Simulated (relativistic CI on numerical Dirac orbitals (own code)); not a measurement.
# Forbidden lines of At X

Computed by Dirac-Coulomb-Breit CI, KLI orbitals optimised for each configuration, a model potential for QED, unscaled Slater integrals (own radial code, finite nucleus).

CI space (outside the closed core [Kr] 4d10 4f14): 5s2 5p6 5d8, 5s2 5p6 5d7 6s, 5s2 5p6 5d7 5f, 5s2 5p5 5d9, 5s2 5p6 5d7 6p, 5s2 5p6 5d7 5g, 5s2 5p6 5d6 6s 6p, 5s2 5p6 5d6 5f 6s, 5s2 5p6 5d7 6d, 5s 5p6 5d9, 5s2 5p5 5d8 5f, 5s2 5p6 5d7 7s, 5s2 5p6 5d7 7p, 5s2 5p6 5d7 6f, 5s2 5p6 5d7 7d, 5s2 5p5 5d8 5g, 5s2 5p5 5d8 6s, 5s2 5p6 5d7 8s, 5s2 5p6 5d7 8p, 5s2 5p6 5d6 5g 6p, 5s2 5p6 5d7 6g, 5s 5p6 5d8 5f, 5p6 5d10, 5s2 5p5 5d8 6p, 5p6 5d9 5f, 5s2 5p6 5d6 6s2, 5s2 5p6 5d5 5f 6s2, 5s2 5p6 5d5 6s2 6p, 5s2 5p6 5d5 5g 6s2, 5s2 5p6 5d5 6s2 6d. Double excitations out of closed p, d and f shells are left out; levels of such configurations are missing from the list, as are those of other unlisted configurations, and high levels can miss mixing partners. These lack a partner that the ground configuration has and come out too high: 5s2 5p5 5d8 5f, 5s2 5p5 5d8 5g, 5s2 5p5 5d8 6s, 5s2 5p5 5d8 6p.

```tsv
λ vac (Å)	Lower	Upper	Type	A (s⁻¹)	E lower (cm⁻¹)	E upper (cm⁻¹)
270.11	5s2 5p6 5d8 1D_2 [2]	5s2 5p6 5d7 6s 3F_3 [31]	E2	1.73e+05	12870	383083
275.04	5s2 5p6 5d8 3F_4 [1]	5s2 5p6 5d7 6s 3H_6 [25]	E2	1.80e+05	0	363580
275.73	5s2 5p6 5d8 3F_4 [1]	5s2 5p6 5d7 6s 3P_2 [24]	E2	2.65e+05	0	362678
278.30	5s2 5p6 5d8 1D_2 [2]	5s2 5p6 5d7 6s 3F_4 [29]	E2	1.32e+05	12870	372192
281.87	5s2 5p6 5d8 3F_4 [1]	5s2 5p6 5d7 6s 3F_3 [20]	E2	1.47e+05	0	354771
282.62	5s2 5p6 5d8 3F_3 [3]	5s2 5p6 5d7 6s 3D_3 [32]	E2	1.57e+05	32089	385915
283.94	5s2 5p6 5d8 3F_4 [1]	5s2 5p6 5d7 6s 3G_5 [19]	E2	1.46e+05	0	352181
286.53	5s2 5p6 5d8 1D_2 [2]	5s2 5p6 5d7 6s 3P_1 [23]	E2	2.32e+05	12870	361872
290.63	5s2 5p6 5d8 1D_2 [2]	5s2 5p6 5d7 6s 3F_2 [21]	E2	1.86e+05	12870	356955
294.81	5s2 5p6 5d8 3F_4 [1]	5s2 5p6 5d7 6s 5F_4 [16]	E2	1.54e+05	0	339207
296.43	5s2 5p6 5d8 3F_3 [3]	5s2 5p6 5d7 6s 1H_5 [27]	E2	7.59e+04	32089	369437
303.34	5s2 5p6 5d8 3F_4 [1]	5s2 5p6 5d7 6s 5F_3 [13]	E2	6.13e+04	0	329667
306.13	5s2 5p6 5d8 3F_4 [1]	5s2 5p6 5d7 6s 3P_2 [12]	E2	9.08e+04	0	326663
306.48	5s2 5p6 5d8 3P_2 [5]	5s2 5p6 5d7 6s 3G_3 [28]	E2	1.04e+05	44218	370501
306.94	5s2 5p6 5d8 3F_3 [3]	5s2 5p6 5d7 6s 3H_4 [22]	E2	1.48e+05	32089	357886
309.90	5s2 5p6 5d8 3F_3 [3]	5s2 5p6 5d7 6s 3F_3 [20]	E2	1.07e+05	32089	354771
314.51	5s2 5p6 5d8 1G_4 [7]	5s2 5p6 5d7 6s 3F_4 [29]	E2	9.00e+04	54233	372192
315.00	5s2 5p6 5d8 1D_2 [2]	5s2 5p6 5d7 6s 3D_1 [14]	E2	1.66e+05	12870	330332
315.68	5s2 5p6 5d8 3F_4 [1]	5s2 5p6 5d7 6s 5F_4 [11]	E2	1.70e+05	0	316774
317.25	5s2 5p6 5d8 1G_4 [7]	5s2 5p6 5d7 6s 1H_5 [27]	E2	1.52e+05	54233	369437
```

Terms are leading LS components. Brackets give the number of a level in order of energy, since labels repeat. The list gives strong lines, with weight on those to low levels, among the lowest 400 of 7996 levels, so that lines to higher ones, which can be the strongest, are missing. Levels whose partners in the same complex of configurations lie outside the list can be far off, and so can their lines. Rates are taken at the computed energies, electric ones in the length gauge.

At this charge energies of transitions that change n are usually good to better than 1 %, and those within a shell (Δn = 0) to a few per cent. Terms inside the open d or f shell come out 10 to 20 % too wide with unscaled integrals. Levels and lines within the n = 5 or 6 shells can be off by up to 10 % or somewhat more, and those that change n by about 2 %, since core polarisation is missing.

LS names give the leading component of a level, which can be under half, so a name can repeat, a term be missing and a line seem to break the LS rules.

Timing: the run behind this took 13 s (wall time) on one thread of Arm Neoverse V1. The host was shared, so the time is rough.
